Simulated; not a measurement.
A set of 12 reactions (atomization), with CCSD(T)/CBS values in kJ/mol:

```tsv
reaction	ΔE
`C[Se]BF` → B• + C• + F• + 4 H• + Se•	2956.1
`C=NB(F)F` → B• + C• + 2 F• + 2 H• + N•	3126.5
`B[Si](C)(F)Cl` → B• + C• + Cl• + F• + 5 H• + Si•	3643.3
`C[SiH2][AlH][OH]` → Al• + C• + 7 H• + O• + Si•	3696.2
`[SiH3]N=C1CC1` → 3 C• + 7 H• + N• + Si•	4549.9
`C=C[Si@H](O)[Si@@H](O)Cl` → 2 C• + Cl• + 7 H• + 2 O• + 2 Si•	5360.2
`COB(O)C(C)C` → B• + 4 C• + 11 H• + 2 O•	7357.1
`[BH]` → B• + H•	354.8
`BC[O][AlH][Cl]` → Al• + B• + C• + Cl• + 5 H• + O•	3556.4
`FC1=C[CH]1[GeH3]` → 3 C• + F• + Ge• + 5 H•	3611.5
`B[Si](O)(O)F` → B• + F• + 4 H• + 2 O• + Si•	3504.9
`F[SiH2]Cl` → Cl• + F• + 2 H• + Si•	1682.5
```

Calculated with an electronic-structure code (gas phase, PBE0-D4/def2-TZVP geometries, no zero-point term in ΔE). CBS: MP2 limit from def2 TZ/QZ plus the TZ coupled-cluster correction, frozen cores. Small cases extrapolate CCSD(T) itself. DFT in def2-TZVPP. B3LYP here is the variant with VWN-RPA as its local correlation; programs differ in this. No spin–orbit coupling; open shells (•) take unrestricted orbitals. Spin–orbit coupling would lower the free atoms: a little for Al, B, C, Cl, F, O, Si; clearly for Ge, Se. For Ge, Se outer-core shells are correlated without core-valence functions, so the limit isn't a true one: a few kJ/mol of doubt a bond, and 10 to 20 or more in all where bonds break to atoms. Scalar relativity is left out up to krypton. One conformer a species, not always the lowest.

(1) Give the mean, mean absolute and largest difference (level minus CCSD(T)/CBS, kJ/mol) for: r2SCAN-D4, B3LYP-D4, B2PLYP, PBE, HF/def2-TZVPP, MP2/def2-TZVPP, SCS-MP2/def2-TZVPP, CCSD/def2-TZVPP, CCSD(T)/def2-TZVPP, HF/def2-QZVPP, MP2/def2-QZVPP, HF/CBS(def2), MP2/CBS(def2), CCSD/CBS(def2). (Estimate.)

The largest T1 diagnostic in the set is 0.018, for Al• (customary mark 0.045).

CCSD(T)/CBS is a level of theory with its own doubt, and the functionals carry their triple-zeta basis error, so these figures describe this set and don't rank the functionals.

## Answers

(1) The calculation gave: 
```tsv
level	mean	mean absolute	largest
r2SCAN-D4	10.9	19.2	29.1
B3LYP-D4	-6.7	17.0	-36.2
B2PLYP	-38.6	38.8	-88.4
PBE	39.6	52.1	120.7
HF/def2-TZVPP	-942.5	942.5	-1844.8
MP2/def2-TZVPP	-22.6	28.1	-73.7
SCS-MP2/def2-TZVPP	-46.7	46.7	-87.7
CCSD/def2-TZVPP	-144.9	144.9	-254.8
CCSD(T)/def2-TZVPP	-93.2	93.2	-161.0
HF/def2-QZVPP	-937.0	937.0	-1838.1
MP2/def2-QZVPP	32.7	38.1	82.8
HF/CBS(def2)	-936.1	936.1	-1837.0
MP2/CBS(def2)	70.4	72.4	117.4
CCSD/CBS(def2)	-52.1	52.1	-93.9
```

Wall-clock times of runs on species here (2 to 18 atoms): PBE0-D4/def2-TZVPP single point (12 runs), 0.31 to 4.8 s each on 2 to 4 threads, plus one NVIDIA H100 GPU for 2 of the runs; B3LYP-D4/def2-TZVPP single point (12 runs), 0.26 to 8 s each on 2 to 4 threads, plus one NVIDIA H100 GPU for 2 of the runs; PBE0-D4/def2-TZVP relaxation (12 runs), 1.1 s to 2.7 min each on 2 to 4 threads, plus one NVIDIA H100 GPU for 2 of the runs; PBE0-D4/def2-TZVP vibrational analysis (7 runs), 1.6 s to 2.9 min each on 2 to 4 threads. They ran on various AMD EPYC, Arm Neoverse and Intel Xeon processors (where recorded). Some hosts and some GPUs were shared with other jobs. The program was a development build.
